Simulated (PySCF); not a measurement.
Here is a job for PySCF.
```python
from pyscf import gto, scf, dft

mol = gto.M(
    atom='''
C     0.11146138   -0.02139379   -1.38082066
C    -0.08358127    0.04865077    0.08445774
H     0.01491000    0.87875650   -1.74467821
H     0.01631185   -0.89972870   -1.90131923
O    -0.03039843    0.00356313    1.28956211
''',
    basis='6-31g',
    verbose=4,
)

mf = dft.RKS(mol)
mf.xc = 'pbe'
mf.kernel()
g = mf.nuc_grad_method()
grad = g.kernel()
```

Task: What does this run give for the total energy, nuclear repulsion energy, Mulliken (on the basis functions themselves) charges in atom order?

Result: 
```json
{
 "total_energy": "-152.3396 Eh",
 "nuclear_repulsion_energy": "55.6974 Eh",
 "Mulliken (on the basis functions themselves) charges in atom order": "C1 -0.37, C2 0.30, H3 0.18, H4 0.20, O5 -0.30"
}
```
